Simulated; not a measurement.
Results of a calculation; reference values are marked as such.
Q: Orbital eigenvalues (eV) of the hassium ion Hs3+, [Rn] 5f14 6d4 7s1, of relativity; Dirac values are averaged over j with weights 2j + 1. Spin-unpolarised spherical Kohn-Sham, LDA (Slater exchange, Perdew-Wang correlation), point nucleus unless stated (finite: rms radius 5.9666 fm), a radial shooting solver on a logarithmic mesh with Libxc functionals. A level marked "c x" has the speed of light scaled by that factor and shares open shells by 2j + 1; other Dirac levels either fill j = l - 1/2 first or share by 2j + 1.

shell       non-rel.
4d           -1380.4
4f           -932.11
5s           -460.03
5p           -387.56
5d           -256.50
6s           -94.995
5f           -92.181
6p           -72.188
6d           -37.141
7s           -27.114
7p (empty)   -21.444
6f (empty)   -11.896

Give the values at the level "Dirac, c x 1.25".

A: 
shell       Dirac, c x 1.25  change of magnitude (%)
4d                  -1376.4                    -0.29
4f                  -887.52                    -4.78
5s                  -569.45                   +23.79
5p                  -426.54                   +10.06
5d                  -252.30                    -1.64
6s                  -116.03                   +22.15
5f                  -81.088                   -12.03
6p                  -77.489                    +7.34
6d                  -35.392                    -4.71
7s                  -30.563                   +12.72
7p (empty)          -22.127                    +3.19
6f (empty)          -11.260                    -5.35

Of two timed runs behind this, the shorter took 0.12 s of wall time and the longer 0.19 s, on one thread (processor not recorded).
